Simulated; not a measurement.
Two isomers of C3H9AlS: A = `CCC[S][AlH2]`, B = `C[CH](C)[AlH][SH]`.

Gas-phase electronic energies from the program, PBE0-D4/def2-TZVP geometries. CCSD(T)/CBS is the MP2 limit (def2-TZVPP, def2-QZVPP) plus CCSD(T) − MP2 in def2-TZVPP, frozen cores. DFT in def2-TZVPP. B3LYP here is the variant with VWN-RPA as its local correlation; programs differ in this. One conformer a species, not always the lowest.

A:

Z-matrix (Å, degrees):
```
C
C 1 1.520
H 1 1.093 2 111.2
H 1 1.093 2 111.2 3 120.0
H 1 1.092 2 111.1 3 -120.0
C 2 1.516 1 111.9 3 -60.4
H 2 1.094 1 110.4 3 61.4
H 2 1.095 1 110.0 3 178.3
S 6 1.830 2 113.1 1 175.7
H 6 1.092 2 110.7 1 -61.0
H 6 1.093 2 110.6 1 57.7
Al 9 2.168 6 101.6 2 88.4
H 12 1.580 9 118.0 6 -177.9
H 12 1.586 9 117.5 6 2.8
```

B:

```xyz
14

C     1.462   -0.579   -0.601
C     0.219   -0.457    0.285
C     0.259    0.814    1.126
Al   -1.406   -0.675   -0.802
S    -2.971    0.855   -0.835
H     1.536    0.256   -1.306
H     1.470   -1.503   -1.186
H     2.378   -0.566    0.001
H     0.217   -1.320    0.968
H     1.173    0.862    1.730
H    -0.588    0.885    1.814
H     0.247    1.711    0.498
H    -1.668   -1.937   -1.725
H    -2.329    1.655    0.034
```

Question: Which is lower in electronic energy at CCSD(T)/CBS, and by how much? (An estimate is asked.)

Answer: Computed: B, by 34.1 kJ/mol.

Question: Give E(B) − E(A) in kJ/mol with B3LYP, CCSD/def2-TZVPP, PBE0-D4, HF/def2-TZVPP, MP2/def2-TZVPP, ωB97M-V, CCSD(T)/def2-TZVPP. (An estimate is asked.)

Answer: Computed: B3LYP -33.7, CCSD/def2-TZVPP -35.8, PBE0-D4 -34.7, HF/def2-TZVPP -26.3, MP2/def2-TZVPP -36.0, ωB97M-V -36.4, CCSD(T)/def2-TZVPP -35.7. None reverses the order clearly.

Largest T1 diagnostic: 0.010.

In def2-TZVPP, CCSD(T) changes the Hartree–Fock value by −9.4 kJ/mol (the triples alone add +0.2 kJ/mol) and MP2 changes it by −9.7 kJ/mol.

Wall-clock times of runs on species here (14 atoms): PBE0-D4/def2-TZVPP single point (2 runs), 4.7 to 4.9 s each; B97M-V/def2-TZVPP single point, 15 s; wB97M-V/def2-TZVPP single point (2 runs), 18 s each; PBE0-D4/def2-TZVP relaxation (2 runs), 32 to 49 s each; PBE0-D4/def2-TZVP vibrational analysis, 4.6 min; CCSD(T)/def2-TZVPP single point (2 runs), 15 min each. They ran on 4 threads of Arm Neoverse V1. The hosts were shared, so the times are rough. The program was a development build.
